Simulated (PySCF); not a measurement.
Species: C4H8FO2S (doublet state).
Cartesian coordinates in Å at the GFN2-xTB level; atoms count from 1:
```xyz
16
C4H8FO2S angstrom
C      2.1552   -0.8864    0.1724
O      0.9486   -0.4083   -0.3657
C      0.3710    0.6283    0.4152
C     -0.9152    1.0519   -0.2090
S     -1.2712    2.7289   -0.4758
O     -2.0805    0.3246   -0.0328
C     -1.9752   -1.0010    0.2885
F     -1.7371   -1.1691    1.6369
H      2.0013   -1.3192    1.1686
H      2.5118   -1.6550   -0.5096
H      2.9008   -0.0856    0.2469
H      0.2171    0.2606    1.4463
H      1.0580    1.4863    0.4607
H     -0.0936    3.0257   -1.0343
H     -2.9463   -1.4647    0.0849
H     -1.1522   -1.5081   -0.2346
```

The hyperfine couplings belong to this conformer and change with its torsions.

As a line formula: `COC[C](S)OCF` [radical].

Method used: UKS B3LYP, pcH-1 on C F H O S, non-relativistic, mean-field spin-orbit, GIAO in PySCF. Geometry: GFN2-xTB, one conformer, isolated molecule. Couplings are sensitive to structure, and on GFN2-xTB geometries they can be far from those on DFT ones. No stability test was run, so a lower SCF solution isn't excluded.

The Mulliken spin populations are largest on C4 (+0.78), S5 (+0.10) and O6 (+0.07). No atom but C4 exceeds +0.15. The angles at C4 add up to 353.4°, so it is slightly pyramidal.

(1) List the C–H protons on four-coordinate carbons next to a three-coordinate spin centre, with their couplings and θ (C–H bond against the normal to the plane of the centre's neighbours, projected along the bond that joins the two).

Results:

(1) 
| β H | on | centre | θ (°) | cos²θ | a (G) |
| --- | --- | --- | --- | --- | --- |
| H12 | C3 | C4 | 32 | 0.71 | +21.82 |
| H13 | C3 | C4 | 87 | 0.00 | -0.18 |

Couplings in gauss use g_iso = 2.0036.

The run took 1.8 min wall (grids of density and orbitals included) on one thread, Arm Neoverse V1 (aarch64), shared host, and the process peaked at 0.97 GiB of memory.
